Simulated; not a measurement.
Reactions of `N[SiH2][AsH]O`.

Program: an electronic-structure code. Geometries: PBE0-D4/def2-TZVP. ΔE: electronic, gas phase. CCSD(T)/CBS is the MP2 limit (def2-TZVPP, def2-QZVPP) plus CCSD(T) − MP2 in def2-TZVPP, frozen cores. This one scheme is used for every species. DFT in def2-TZVPP. B3LYP here is the variant with VWN-RPA as its local correlation; programs differ in this. For As, Ge outer-core shells are correlated without core-valence functions, which leaves a few kJ/mol of doubt a bond. Scalar relativity is left out up to krypton. Each species was taken in one conformer, which may not be the lowest.

```json
{"reaction": "`N[SiH2][AsH]O` → `O[AsH2]` + `N[SiH]`", "HF/CBS(def2) (kcal/mol)": "38.7", "ωB97M-V (kcal/mol)": "40.7", "B3LYP-D4 (kcal/mol)": "41.4", "CCSD(T)/CBS(def2) (kcal/mol)": "42.9"}
{"reaction": "`N[SiH2][AsH]O` + `[NH2][GeH2][OH]` → `N[AsH]O` + `N[SiH2][GeH2][OH]`", "HF/CBS(def2) (kcal/mol)": "6.8", "ωB97M-V (kcal/mol)": "4.4", "B3LYP-D4 (kcal/mol)": "4.2", "CCSD(T)/CBS(def2) (kcal/mol)": "5.5"}
{"reaction": "`N[SiH2][AsH]O` + `N[Si](O)(Cl)Cl` → `N[SiH2]O[Si](N)(Cl)Cl` + `O[AsH2]`", "HF/CBS(def2) (kcal/mol)": "-31.7", "ωB97M-V (kcal/mol)": "-26.5", "B3LYP-D4 (kcal/mol)": "-26.4", "CCSD(T)/CBS(def2) (kcal/mol)": "-25.9"}
{"reaction": "`N[SiH2][AsH]O` + CH₃SH → `CS[SiH2]N` + `O[AsH2]`", "HF/CBS(def2) (kcal/mol)": "-11.4", "ωB97M-V (kcal/mol)": "-10.9", "B3LYP-D4 (kcal/mol)": "-10.0", "CCSD(T)/CBS(def2) (kcal/mol)": "-10.5"}
{"reaction": "`N[SiH2][AsH]O` + CH₄ → `C[SiH2][AsH]O` + NH₃", "HF/CBS(def2) (kcal/mol)": "14.1", "ωB97M-V (kcal/mol)": "11.4", "B3LYP-D4 (kcal/mol)": "12.2", "CCSD(T)/CBS(def2) (kcal/mol)": "11.3"}
{"reaction": "`N[SiH2][AsH]O` + H₂ → `O[AsH2]` + `N[SiH3]`", "HF/CBS(def2) (kcal/mol)": "-6.4", "ωB97M-V (kcal/mol)": "1.0", "B3LYP-D4 (kcal/mol)": "2.0", "CCSD(T)/CBS(def2) (kcal/mol)": "1.8"}
{"reaction": "`N[SiH2][AsH]O` + `C#CN` → `C#C[SiH2]N` + `N[AsH]O`", "HF/CBS(def2) (kcal/mol)": "-20.6", "ωB97M-V (kcal/mol)": "-18.3", "B3LYP-D4 (kcal/mol)": "-16.2", "CCSD(T)/CBS(def2) (kcal/mol)": "-20.0"}
{"reaction": "`N[SiH2][AsH]O` + H₂O → `O[AsH]O` + `N[SiH3]`", "HF/CBS(def2) (kcal/mol)": "-1.1", "ωB97M-V (kcal/mol)": "2.3", "B3LYP-D4 (kcal/mol)": "3.0", "CCSD(T)/CBS(def2) (kcal/mol)": "4.0"}
{"reaction": "`N[SiH2][AsH]O` + `C[SiH2]B(O)Cl` → `C[SiH2][AsH]O` + `N[SiH2]B(O)Cl`", "HF/CBS(def2) (kcal/mol)": "-0.8", "ωB97M-V (kcal/mol)": "-0.5", "B3LYP-D4 (kcal/mol)": "-0.5", "CCSD(T)/CBS(def2) (kcal/mol)": "-0.5"}
{"reaction": "`N[SiH2][AsH]O` + `C[SiH3]` → `C[SiH2][AsH]O` + `N[SiH3]`", "HF/CBS(def2) (kcal/mol)": "0.0", "ωB97M-V (kcal/mol)": "-0.2", "B3LYP-D4 (kcal/mol)": "0.1", "CCSD(T)/CBS(def2) (kcal/mol)": "-0.2"}
```

Largest T1 diagnostic: 0.015, for `N[SiH]`.

Wall times of runs on species here (2 to 13 atoms): PBE0-D4/def2-TZVPP single point (22 runs), 0.05 to 4.7 s each on 2 to 4 threads, plus one NVIDIA H100 GPU for one of the runs; wB97M-V/def2-TZVPP single point (22 runs), 0.15 to 17 s each on 2 to 4 threads, plus one NVIDIA H100 GPU for one of the runs; CCSD(T)/def2-QZVPP single point (9 runs), 0.15 s to 2.9 min each on 2 to 4 threads, plus one NVIDIA H100 GPU for one of the runs; PBE0-D4/def2-TZVP vibrational analysis (17 runs), 0.15 s to 2.8 min each on 2 to 4 threads. They ran on various AMD EPYC, Arm Neoverse and Intel Xeon processors (where recorded). Some hosts and some GPUs were shared, so the times are rough. The program was a development build.
